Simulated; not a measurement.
C₄H₉ClSi, SMILES [SiH3]C[C@H]1[C@@H](Cl)C1.

The structure is a stationary point at B3LYP-D3(BJ)/def2-SVP. The structure was generated by enumeration; whether it is a known compound was not checked. One conformer was computed; it need not be the lowest.

Two levels are set side by side: PBE/def2-SVPD and PBE0/def2-SVPD. Energy differences of separate SCF runs at the same geometry; the states with an electron removed or added have multiplicity 2 and 2. Differences are taken from unrounded values.

| quantity | PBE0 |
|---|---|
| vertical ionisation energy (eV) | 9.62 |
| vertical singlet–triplet gap (eV) | 6.10 |

What does PBE give, and how far is it from PBE0? (An estimate is asked for; the answer gives what the named calculation found.)


| quantity | PBE | PBE minus PBE0 |
|---|---|---|
| vertical ionisation energy (eV) | 9.24 | -0.38 |
| vertical singlet–triplet gap (eV) | 5.68 | -0.41 |
